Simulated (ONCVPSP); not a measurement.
tellurium (Te): ONCV pseudisation with PBE, scalar-relativistic reference atom.

tellurium (Te), optimised norm-conserving Vanderbilt (ONCV), made with ONCVPSP 4.0.1 (PBE, scalar-relativistic). Core [Kr] 4d10, reference 5s2 5p2 (charge +2). Waves: 5s: rc 1.45 bohr, ncon 4, nbas 7, qcut 3.6 1/bohr, 3 projectors, debl 1 Ha; 5p: rc 2.05 bohr, ncon 4, nbas 7, qcut 4.4 1/bohr, 2 projectors, debl 3 Ha. Local part: polynomial inside 1.10 bohr (lpopt 5, dvloc0 0 Ha). Core correction: none.

All-electron outer shells of the reference configuration (PBE, scalar-relativistic, ld1.x):

```json
{"shell": "4p", "level (eV)": "-133.82", "outermost node (bohr)": "0.38", "outermost maximum (bohr)": "0.74"}
{"shell": "4d", "level (eV)": "-60.99", "outermost node (bohr)": "0.36", "outermost maximum (bohr)": "0.81"}
{"shell": "5s", "level (eV)": "-32.71", "outermost node (bohr)": "0.91", "outermost maximum (bohr)": "1.75"}
{"shell": "5p", "level (eV)": "-22.30", "outermost node (bohr)": "0.99", "outermost maximum (bohr)": "2.04"}
```

(1) Does this generation succeed?

Answers

(1) No. ONCVPSP 4.0.1 stopped with "optimize: ERROR ps0norm > uunorm, code will stop": the continuity conditions at rc already need more norm inside rc than the all-electron wave has, so norm conservation cannot be met. It happened in the s channel.

The ONCVPSP run behind this lasted 0.36 s of wall time on one thread (processor not recorded). The command was `oncvpsp.x < Te.dat > Te.out`.
